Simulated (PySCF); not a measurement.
# Ionisation energy of Rn⁺ by level of theory

Rn⁺ [Xe] 4f14 5d10 6s2 6p5 (2P) → Rn²⁺ [Xe] 4f14 5d10 6s2 6p4 (3P), as a difference of total energies. Calculation: PySCF 2.14, in aug-cc-pVQZ-PP with ECP60MDF; scalar relativity through the core potential. Correlated levels: valence: 5s2 5p6 5d10 frozen. The calculations carry no spin-orbit coupling.

```
           method  ionisation energy (eV)
              UHF                  18.833
    MP2 (valence)                  19.643
SCS-MP2 (valence)                  19.667
   CCSD (valence)                  19.693
CCSD(T) (valence)                  19.732
```

How much does correlation contribute at CCSD(T) (valence)?

19.732 − (18.833) = 0.899 eV, measured against UHF.

Spin-orbit coupling is strong in these open shells (close to jj coupling). The scalar numbers leave it out and a first-order estimate fails, so it can dominate the gap to the real levels.

Errors of the correlated levels include the incompleteness of this basis and the frozen core.

For comparison: 18.99 ± 0.06 eV (theoretical estimate listed by NIST; NIST Atomic Spectra Database, ionization energies).
